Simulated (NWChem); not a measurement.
```json
[
 {"": "A", "SMILES": "[SH][InH][SH]", "formula": "InH3S2", "geometry optimised at": "PBE-D3(BJ)/def2-SVP"},
 {"": "B", "SMILES": "[SiH2](C)[SeH]", "formula": "CH6SeSi", "geometry optimised at": "PBE-D3(BJ)/def2-SVP"},
 {"": "C", "SMILES": "C=C[SiH](C)F", "formula": "C3H7FSi", "geometry optimised at": "PBE-D3(BJ)/def2-SVP"},
 {"": "D", "SMILES": "[F][ZnH]", "formula": "ZnHF", "geometry optimised at": "PBE0/def2-SVP"}
]
```

Task: Rank by lowest singlet excitation energy, lowest first, as NWChem gives it at PBE/def2-SVP, TDA; def2 core potentials past Kr. Flexible species stand in one conformer each, which need not be the lowest.

Result: A (4.18 eV), B (5.33 eV), C (6.23 eV), D (6.58 eV)
